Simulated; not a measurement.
[MnCl4(bpy)]- (C₁₀H₈Cl₄MnN₂⁻), relaxed as a singlet with RKS PBE-D4/def2-SVP, starting from the PBE-D4/def2-SVP geometry of the charge -1 triplet. Force threshold 0.03 eV/Å.

A triplet lies near this restricted singlet, and broken spin symmetry wasn't tried. An occupied level lies above an empty one. At PBE-D4/def2-SVP a triplet of charge -1 lies 1.44 eV below the restricted singlet, each at its own geometry.

Start:

Cartesian coordinates in Å:
```
Mn -2.0534 -0.6568 0.2122
Cl -1.8292 -0.0570 2.4241
Cl -1.9807 -1.1622 -2.0319
N -0.1825 -1.3800 0.3431
C 0.1321 -2.6573 0.6393
C 1.4486 -3.1010 0.7411
C 2.5025 -2.1790 0.5252
C 2.1818 -0.8631 0.2151
C 0.8256 -0.4667 0.1228
C 0.3675 0.8585 -0.2060
C 1.2040 1.9623 -0.5010
C 0.6445 3.1916 -0.8269
C -0.7673 3.3078 -0.8565
C -1.5429 2.1903 -0.5564
N -1.0033 0.9971 -0.2351
H -0.7394 -3.3138 0.7990
H 1.6454 -4.1539 0.9895
H 3.5546 -2.4943 0.6003
H 2.9730 -0.1203 0.0395
H 2.2954 1.8333 -0.4728
H 1.2884 4.0540 -1.0590
H -1.2627 4.2564 -1.1088
H -2.6455 2.2044 -0.5564
Cl -4.0501 0.3917 0.0246
Cl -3.0062 -2.6419 0.7349
```

```csv
step,energy (eV),largest force component (eV/Å),SCF passes
1,-94826.4602,0.704,91
2,-94826.4902,0.288,52
3,-94826.5053,0.173,38
4,-94826.5111,0.062,39
5,-94826.5116,0.027,49
```

Force components are those of the run's own axes.

End:

```xyz
25

Mn   -2.0008   -0.6414    0.2012
Cl   -1.8047   -0.0495    2.4026
Cl   -1.9494   -1.1548   -2.0258
N    -0.1748   -1.3487    0.3352
C     0.1162   -2.6317    0.6417
C     1.4269   -3.0927    0.7466
C     2.4955   -2.1934    0.5273
C     2.1989   -0.8709    0.2090
C     0.8504   -0.4632    0.1148
C     0.3905    0.8672   -0.2156
C     1.2139    1.9765   -0.5068
C     0.6303    3.2000   -0.8247
C    -0.7804    3.2915   -0.8460
C    -1.5408    2.1628   -0.5474
N    -0.9775    0.9751   -0.2364
H    -0.7748   -3.2659    0.8027
H     1.6102   -4.1473    0.9997
H     3.5415   -2.5278    0.6057
H     3.0019   -0.1412    0.0306
H     2.3075    1.8642   -0.4820
H     1.2576    4.0748   -1.0552
H    -1.2882    4.2355   -1.0927
H    -2.6462    2.1499   -0.5363
Cl   -4.0624    0.3494    0.0279
Cl   -3.0414   -2.6180    0.7240
```

By distances, no bond broke or formed. The bond that changes most is Mn1–N4, from 2.01 to 1.96 Å (atoms count from 1).

No frequencies were taken in this run, so the end may be a saddle point.

It took 28 s on 2 threads of AMD EPYC 7R13 on a shared host and a share (18 GiB) of an NVIDIA H100 80GB HBM3, peak host memory 1.1 GiB.
